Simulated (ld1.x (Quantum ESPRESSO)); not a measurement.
**thallium: ultrasoft pseudisation with PBEsol, fully relativistic reference atom.**

thallium, ultrasoft, made with ld1.x (Quantum ESPRESSO) 7.5 (PBEsol, fully relativistic). Core [Xe] 4f14, reference 5d10 6s2 6p0.75 (charge +0.25). Waves: 6s (bound): rcut 1.75, rcutus 2.35 bohr; 6s channel at -0.1 Ry: rcut 1.75, rcutus 2.35 bohr; 6p (bound): rcut 2.75, rcutus 3.15 bohr; 6p channel at 0.7 Ry: rcut 2.75, rcutus 3.15 bohr; 5d (bound): rcut 1.50, rcutus 1.85 bohr; 5d channel at 1.25 Ry: rcut 1.50, rcutus 1.85 bohr. Local part: all-electron potential smoothed inside 1.80 bohr (lloc = -1). Core correction: a·sin(br)/r model core inside 1.00 bohr. Augmentation charge: built from norm-conserving waves at rcut, not smoothed further.

Open shells are filled in proportion to 2j + 1 (rel_dist='average').

All-electron outer shells of the reference configuration (PBEsol, scalar-relativistic, ld1.x):

| shell | level (eV) | outermost node (bohr) | outermost maximum (bohr) |
| --- | --- | --- | --- |
| 4f | -115.72 | – | 0.36 |
| 5p | -77.73 | 0.50 | 0.90 |
| 5d | -17.13 | 0.53 | 1.11 |
| 6s | -11.15 | 1.04 | 2.08 |
| 6p | -3.68 | 1.23 | 2.84 |

Results:

| Item | Value |
| --- | --- |
| Ghost test | ghost state, extra bound levels that the all-electron valence spectrum of the same l lacks: s at -38.6 eV (other channels not judged); a true bound ghost makes a file unfit for plane-wave use (spherical-Bessel basis up to 400 Ry, 20 bohr box) |
| Configuration tests | test run stopped at test 5 of 7 (negative rho) |
| Lowest eigenvalue of the overlap operator | 0.26 (s channel) |

Generation and tests took about 2 s on one core of a shared server CPU.
